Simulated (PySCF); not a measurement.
CH9ClSi3.
Structure used (PBE0-D3(BJ)/def2-SVP), in Å, numbered top down from 1:
```xyz
14
CH9ClSi3 angstrom
C     -1.762    0.799    0.598
Si    -1.336   -0.748   -0.386
Si     0.850   -0.587   -1.236
Si     2.141    0.350    0.478
Cl     1.587   -0.644    2.230
H     -1.075    0.910    1.451
H     -2.788    0.736    0.992
H     -1.690    1.702   -0.028
H     -1.404   -1.964    0.482
H     -2.294   -0.936   -1.522
H      1.407   -1.927   -1.600
H      0.922    0.302   -2.441
H      1.824    1.797    0.666
H      3.616    0.198    0.316
```

Computed with PySCF at PBE0/pcSseg-1 and B3LYP/def2-SVPD, non-relativistic, on one gas-phase PBE0-D3(BJ)/def2-SVP geometry that isn't relaxed in the solvent. The solvent is an IEF-PCM continuum (van der Waals radii × 1.2). The model holds no explicit solvent molecules, cavitation or dispersion.

Gas phase at PBE0/pcSseg-1: HOMO -7.95 eV, LUMO -0.67 eV, dipole 1.69 D.

Problem. What does the continuum do to the energy, the frontier levels and the dipole at PBE0/pcSseg-1 in acetone and dimethylsulfoxide?

Solution. 
```csv
solvent,ε,E(solvent) − E(gas) (kJ/mol),polarisation term (kJ/mol),distortion of the solute (kJ/mol),HOMO (eV),LUMO (eV),dipole (D)
acetone,20.49,-7.13,-8.32,1.19,-7.78,-0.50,2.30
dimethylsulfoxide,46.83,-7.48,-8.82,1.34,-7.78,-0.49,2.33
```

The first energy column is the sum of the next two and covers electrostatics alone. From acetone to dimethylsulfoxide the lowering changes by a factor 1.05, Onsager's factor (ε − 1)/(2ε + 1) by 1.04 and ε itself by 2.3.

Problem. Which radius a makes the point-dipole formula ΔE = −[(ε − 1)/(2ε + 1)]·μ²/a³ give the value in dimethylsulfoxide, with the gas-phase dipole?

Solution. μ = 0.663 au and |ΔE| = 0.00285 Eh give a = 2.23 Å; the farthest nucleus lies 3.64 Å from the centroid of the nuclei, so such a sphere wouldn't even hold the nuclei. The formula assumes a rigid point dipole at the centre of a sphere.

Problem. Give the dipole vector in the frame of the coordinates (D, pointing from negative to positive charge), gas and dimethylsulfoxide.

Solution. Gas (-0.30, 1.11, -1.23), solvent (-0.23, 1.59, -1.69). Its length changes by +39 % and its direction by 5°.

Problem. Which Hirshfeld charges (PBE0/pcSseg-1) respond most in acetone (means over atoms taken as equivalent)?

Solution. 
```tsv
atoms	environment	gas (e)	solvent (e)	change
Cl5	silicon-bound chlorine	-0.132	-0.154	-0.022
Si4	chlorine-bound silicon	+0.257	+0.264	+0.007
Si3	SiH2 silicon	+0.138	+0.143	+0.005
H13/H14	Si–H hydrogen	-0.069	-0.064	+0.005
H9/H10	Si–H hydrogen	-0.078	-0.082	-0.004
H6/H7/H8	methyl hydrogen	+0.043	+0.045	+0.002
H11/H12	Si–H hydrogen	-0.070	-0.069	+0.001
Si2	SiH2 silicon	+0.248	+0.248	0.000
```

Problem. Which Mayer bond orders change most in acetone?

Solution. 
```csv
bond,length (Å),gas,solvent,change
Si4–Cl5,2.090,0.892,0.853,-0.039
C1–Si2,1.883,0.951,0.958,+0.007
Si4–H13,1.494,0.912,0.919,+0.007
Si2–H9,1.495,0.932,0.927,-0.005
Si3–H12,1.499,0.915,0.920,+0.005
Si3–Si4,2.341,0.876,0.880,+0.004
Si4–H14,1.492,0.926,0.930,+0.004
C1–H7,1.101,0.956,0.953,-0.003
```

Problem. How do the nuclear quadrupole coupling constants eQVzz/h respond in acetone?

Solution. 
```json
{"nucleus": "35Cl at Cl5", "Q (barn)": "-0.0817", "gas (MHz)": "-45.17", "solvent (MHz)": "-43.38", "η gas": "0.02", "η solvent": "0.01"}
```

Gas phase at B3LYP/def2-SVPD: HOMO -7.65 eV, LUMO -0.88 eV, dipole 1.51 D.

Problem. What does the continuum do to the energy, the frontier levels and the dipole at B3LYP/def2-SVPD in acetone?

Solution. 
```tsv
solvent	ε	E(solvent) − E(gas) (kJ/mol)	polarisation term (kJ/mol)	distortion of the solute (kJ/mol)	HOMO (eV)	LUMO (eV)	dipole (D)
acetone	20.49	-6.29	-7.47	1.18	-7.50	-0.75	2.13
```

Problem. How does the static polarisability (B3LYP/def2-SVPD, frozen core, with the continuum's full static response) change?

Solution. 
```csv
medium,isotropic (au),principal values (au),⟨r²⟩ of the electrons (bohr²)
gas,115.2,"101.0, 116.2, 128.5",1345.2
acetone,160.3,"144.8, 163.0, 173.2",1345.5
```

The isotropic value in acetone is 1.39 times the gas-phase one; no cavity-field correction is applied. ⟨r²⟩ is taken about the centre of nuclear charge.

Wall-clock times with 14 atoms in the input: PBE0/pcSseg-1 NMR shielding (3 runs), 16 to 17 s each; TDDFT B3LYP/def2-SVPD (2 runs), 25 s to 2.3 min each. They ran on one thread of Arm Neoverse V2. This isn't a like-for-like benchmark. The hosts were shared, so the times are rough.
